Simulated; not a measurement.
Cm LXXXIX, 8 electrons, occupied as [He] 2s2 2p4. All-electron calculation, Dirac Kohn-Sham, LDA (Slater exchange, Perdew-Wang correlation), spin-unpolarised, spherical densities, point nucleus; open shells fill j = l - 1/2 first. Program: a radial shooting solver on a logarithmic mesh with Libxc functionals.

Unscreened Slater integrals over Kohn-Sham orbitals (cm^-1). Large and small components are both included. Empty in this configuration: 3s1/2.

integral              value
F0(2p3/2,2p3/2)     3857500
F2(2p3/2,2p3/2)     1834400
F0(2p3/2,2p1/2)     4253600
G2(2p3/2,2p1/2)     1716300
F0(2p3/2,2s1/2)     3823900
G1(2p3/2,2s1/2)     2164600
F0(2p3/2,1s1/2)     5264100
G1(2p3/2,1s1/2)      831580
F0(2p3/2,3s1/2)     2036100
G1(2p3/2,3s1/2)      217430
F0(2p1/2,2p1/2)     4860600
F0(2p1/2,2s1/2)     4231100
G1(2p1/2,2s1/2)     2042800
F0(2p1/2,1s1/2)     6871800
G1(2p1/2,1s1/2)     1058400
F0(2p1/2,3s1/2)     2129800
G1(2p1/2,3s1/2)      222780
F0(2s1/2,2s1/2)     3864300
F0(2s1/2,1s1/2)     5725700
G0(2s1/2,1s1/2)      795460
F0(2s1/2,3s1/2)     2047800
G0(2s1/2,3s1/2)      216090
F0(1s1/2,1s1/2)  1.6579e+07
F0(1s1/2,3s1/2)     2515700
G0(1s1/2,3s1/2)      195570
F0(3s1/2,3s1/2)     1572400

Timing: the calculation behind this took 0.04 s (wall time) on one thread (processor not recorded).
